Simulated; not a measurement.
Reactions of `C[SiH](Cl)CCl`.

Program: an electronic-structure code. Geometries: PBE0-D4/def2-TZVP. ΔE: electronic, gas phase. CCSD(T)/CBS is the MP2 limit (def2-TZVPP, def2-QZVPP) plus CCSD(T) − MP2 in def2-TZVPP, frozen cores. This one scheme is used for every species. Functionals use def2-TZVPP. Elements past krypton have def2 core potentials. For Sb, Te outer-core shells are correlated without core-valence functions, which leaves a few kJ/mol of doubt a bond. Each species was taken in one conformer, which may not be the lowest.

```tsv
reaction	PBE-D4 (kJ/mol)
`C[SiH](Cl)CCl` + `O[SiH](F)[TeH]` → `C[Te][SiH](O)F` + `ClC[SiH2]Cl`	52
`C[SiH](Cl)CCl` + `S[SiH2]Cl` → `C[SiH](Cl)S[SiH2]Cl` + `CCl`	-73
`C[SiH](Cl)CCl` + CH₃OH → `CO[SiH](C)Cl` + `CCl`	-99
`C[SiH](Cl)CCl` + `N=C=O` → `C[SiH](Cl)N=C=O` + `CCl`	-90
`C[SiH](Cl)CCl` + `COC` → `COCCCl` + `C[SiH2]Cl`	32
`C[SiH](Cl)CCl` + NH₃ → `C[SiH](N)Cl` + `CCl`	-58
`C[SiH](Cl)CCl` + HCl → `ClCCl` + `C[SiH2]Cl`	70
`C[SiH](Cl)CCl` + `[NH2][SbH][SH]` → `[CH3][Sb]([NH2])[SH]` + `ClC[SiH2]Cl`	24
```

Question: Give the CCSD(T)/CBS values in the same order. (An estimate is asked.)

Answer: The calculation gave: 49, -72, -108, -100, 29, -63, 76, 17 kJ/mol.

Largest T1 diagnostic: 0.018, for `N=C=O`.

Wall times of runs on species here: PBE0-D4/def2-TZVP vibrational analysis (15 runs), 1.5 s to 4 min each. They ran on 2 to 4 threads of various AMD EPYC, Arm Neoverse and Intel Xeon processors (where recorded), plus one NVIDIA H100 GPU for one of the runs. Some shared hosts and GPUs; development build.
